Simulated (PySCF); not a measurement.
Predicted microwave data (PBE0-D3(BJ)/def2-SVP geometry optimisation, gas phase (PySCF)) for one isomer of C3H10BN:

```
Rotational constants : A = 7519, B = 3611, C = 2782 MHz
Dipole components    : |μa| = 2.10 D, |μb| = 0.00 D, |μc| = 0.79 D
Inertial defect      : -25.54 u·Å²
κ                    : -0.65
```

Problem. Which candidate fits, each taken in the one conformer that was computed?
A. `[CH3:1][CH2:2][BH:3][NH:4][CH3:5]` with C1–C2–B3–N4 -128°, C2–B3–N4–C5 -179°
B. `[CH3:1][CH2:2][B:3]([CH3:4])[NH2:5]` with C1–C2–B3–C4 180°
C. `[BH2:1][NH:2][CH:3]([CH3:4])[CH3:5]` with B1–N2–C3–C4 117°
D. `[CH3:1][CH2:2][CH2:3][BH:4][NH2:5]` with C1–C2–C3–B4 180°, C2–C3–B4–N5 0°

Solution. C. It is BNC(C)C, an asymmetric top, point group Cs. The candidates at the same level (rigid rotor, commonest isotopes):

| SMILES | A (MHz) | B (MHz) | C (MHz) | μa (D) | μb (D) | μc (D) | Δ (u·Å²) | point group | rotor |
| --- | --- | --- | --- | --- | --- | --- | --- | --- | --- |
| CCCBN | 13057 | 2357 | 2073 | 0.54 | 1.63 | 0.00 | -9.35 | Cs | near-prolate asymmetric top |
| BNC(C)C | 7519 | 3611 | 2782 | 2.10 | 0.00 | 0.79 | -25.54 | Cs | asymmetric top |
| CCBNC | 17980 | 1959 | 1907 | 1.40 | 0.85 | 0.81 | -21.05 | C1 | near-prolate asymmetric top |
| CCB(C)N | 7856 | 3218 | 2384 | 0.11 | 1.42 | 0.00 | -9.37 | Cs | asymmetric top |

`CCBNC` has A 139 % too high; `CCB(C)N` has C 14 % too low; `CCCBN` has A 74 % too high. In the right answer the mirror of this Cs structure is the ac plane, so μb vanishes by symmetry. No structure here is proved a minimum.

Run times: 4 timed runs behind this (PBE0-D3(BJ)/def2-SVP geometry optimisation; inputs of 15 atoms) took 24 to 77 s of wall time each, on one thread of various Arm Neoverse processors. The hosts were shared with other jobs, which can slow a run.
